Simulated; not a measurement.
All-electron atom: Sm+ in [Xe] 4f6 6s0.75 5d0.25 (fractional occupations, a model configuration).

Calculated with a radial shooting solver on a logarithmic mesh with Libxc functionals: Dirac Kohn-Sham, BP86, spin-unpolarised, spherical densities, finite nucleus; open shells fill j = l - 1/2 first; Fermi nuclear charge, rms radius 5.0819 fm.

Energy parts (hartree):
total: -10435.1895
kinetic: 11313.4157
electron-nucleus: -25554.4435
Hartree: 4043.6527
exchange-correlation: -237.8144

Orbitals (lengths in bohr, moments of r in powers of bohr; r(max) is where P^2 peaks):
\begin{tabular}{lrrrrr}
orbital & occ. & eigenvalue (hartree) & r(max) & <r^4> & small-component weight \\ \hline
1s1/2 & 2 & -1713.935 & 0.01449 & 1.317e-06 & 5.31e-02 \\
2s1/2 & 2 & -280.1015 & 0.08231 & 0.0002113 & 1.17e-02 \\
2p1/2 & 2 & -265.5333 & 0.06236 & 0.0001314 & 1.17e-02 \\
2p3/2 & 4 & -243.3702 & 0.06799 & 0.0001695 & 1.09e-02 \\
3s1/2 & 2 & -61.51939 & 0.2338 & 0.008328 & 3.66e-03 \\
3p1/2 & 2 & -55.24380 & 0.2209 & 0.007626 & 3.60e-03 \\
3p3/2 & 4 & -50.75671 & 0.2329 & 0.009231 & 3.38e-03 \\
3d3/2 & 4 & -39.86266 & 0.1857 & 0.006797 & 3.26e-03 \\
3d5/2 & 6 & -38.88823 & 0.1891 & 0.007212 & 3.19e-03 \\
4s1/2 & 2 & -12.38240 & 0.5397 & 0.2090 & 1.15e-03 \\
4p1/2 & 2 & -9.97606 & 0.5455 & 0.2407 & 1.08e-03 \\
4p3/2 & 4 & -8.99134 & 0.5712 & 0.2910 & 9.99e-04 \\
4d3/2 & 4 & -5.03057 & 0.5829 & 0.4317 & 8.38e-04 \\
4d5/2 & 6 & -4.85479 & 0.5913 & 0.4593 & 8.18e-04 \\
4f5/2 & 6 & -0.30575 & 0.6115 & 7.100 & 4.35e-04 \\
4f7/2 & 0 & -0.28599 & 0.6168 & 8.072 & 4.26e-04 \\
5s1/2 & 2 & -1.79707 & 1.262 & 7.514 & 2.39e-04 \\
5p1/2 & 2 & -1.15493 & 1.382 & 13.14 & 1.87e-04 \\
5p3/2 & 4 & -1.02561 & 1.460 & 16.73 & 1.67e-04 \\
5d3/2 & 0.25 & -0.26278 & 2.101 & 177.6 & 5.97e-05 \\
5d5/2 & 0 & -0.25468 & 2.152 & 195.1 & 5.67e-05 \\
6s1/2 & 0.75 & -0.30760 & 3.449 & 442.6 & 3.19e-05 \\
\end{tabular}

The highest occupied level is 5d3/2 at -7.151 eV. The configuration is held as typed, so some empty levels lie below it. The electron density at the nucleus is 5.334e+05 e/bohr^3. The density falls to 0.001 e/bohr^3 at r = 4.43 bohr.

Time and hardware: the calculation behind this took 0.24 s on one thread (processor not recorded).
